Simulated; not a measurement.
All-electron atom: Pu8+ in [Hg] 5f3 6p3. Calculated with a radial shooting solver on a logarithmic mesh with Libxc functionals: scalar-relativistic Kohn-Sham, LDA (Slater exchange, VWN5 correlation), spin-polarised, spherical densities, finite nucleus; open shells are filled with parallel spins first (spin-orbit coupling, left out, can overturn this in heavy ions); Fermi nuclear charge, rms radius 5.8948 fm.

X-ray form factor f0, the Fourier transform of the density (f0(0) = 86):

| sin(theta)/lambda (1/angstrom) | f0 (electrons) |
|---|---|
| 0.05 | 85.405 |
| 0.1 | 83.689 |
| 0.15 | 81.047 |
| 0.2 | 77.747 |
| 0.25 | 74.077 |
| 0.3 | 70.288 |
| 0.4 | 63.037 |
| 0.5 | 56.712 |
| 0.6 | 51.347 |
| 0.8 | 42.818 |
| 1 | 36.366 |
| 1.25 | 30.142 |
| 1.5 | 25.171 |
| 2 | 18.208 |

Run time: the calculation behind this took 0.33 s of wall time on one thread (processor not recorded).
